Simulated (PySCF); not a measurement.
C2H10FNSi2. Atoms are numbered in the order given.

```xyz
16

F     -2.7071     1.0232     0.9966
C     -2.5363    -0.2312     0.4113
Si    -1.2044    -0.1169    -0.9469
N      0.3558     0.3656    -0.3717
C      1.1786    -0.4141     0.5482
Si     3.0238    -0.2385     0.1244
H     -3.5053    -0.5711    -0.0017
H     -2.2497    -0.9540     1.1984
H     -1.6331     0.9039    -1.9414
H     -1.1160    -1.4800    -1.5560
H      0.5839     1.3548    -0.3969
H      1.0027    -0.1636     1.6148
H      0.9187    -1.4834     0.4491
H      3.8747    -0.9201     1.1462
H      3.3724     1.2141     0.0978
H      3.2996    -0.8213    -1.2195
```
Charge 0, spin multiplicity 1.

The structure is a stationary point at B3LYP-D3(BJ)/def2-SVP. The structure was generated by enumeration, and PubChem lists no compound with its InChIKey, so it may never have been made. Other conformers were not sampled.

These are PySCF with B3LYP/def2-TZVP values and carry that method's errors.

ESP charges are fitted to the potential on shells at 1.4 to 2.0 van der Waals radii. Atomic charges (e):

```tsv
atom	Löwdin	Mulliken	meta-Löwdin	ESP fit
F1	0.05	-0.26	-0.33	-0.24
C2	-0.45	-0.03	-0.16	0.03
Si3	0.23	0.34	0.76	0.31
N4	-0.11	-0.43	-0.58	-0.49
C5	-0.46	-0.23	-0.32	-0.07
Si6	0.28	0.27	0.51	0.16
H7	0.12	0.10	0.11	0.07
H8	0.12	0.09	0.11	0.06
H9	-0.03	-0.05	-0.11	-0.07
H10	-0.04	-0.06	-0.13	-0.09
H11	0.17	0.21	0.23	0.31
H12	0.12	0.12	0.10	0.08
H13	0.14	0.11	0.11	0.11
H14	-0.04	-0.06	-0.11	-0.06
H15	-0.04	-0.06	-0.11	-0.06
H16	-0.04	-0.05	-0.10	-0.05
```

Computed Mayer and Wiberg (Löwdin basis) orders of the bonds:
```tsv
bond	Mayer	Wiberg
F1–C2	0.93	1.63
C2–Si3	0.93	1.13
Si3–N4	1.15	1.42
N4–C5	0.93	1.37
C5–Si6	0.97	1.17
C2–H7	0.94	0.90
C2–H8	0.95	0.90
Si3–H9	0.96	0.92
Si3–H10	0.93	0.91
N4–H11	0.91	0.89
C5–H12	0.94	0.88
C5–H13	0.95	0.86
Si6–H14	0.94	0.95
Si6–H15	0.95	0.95
Si6–H16	0.95	0.96
```
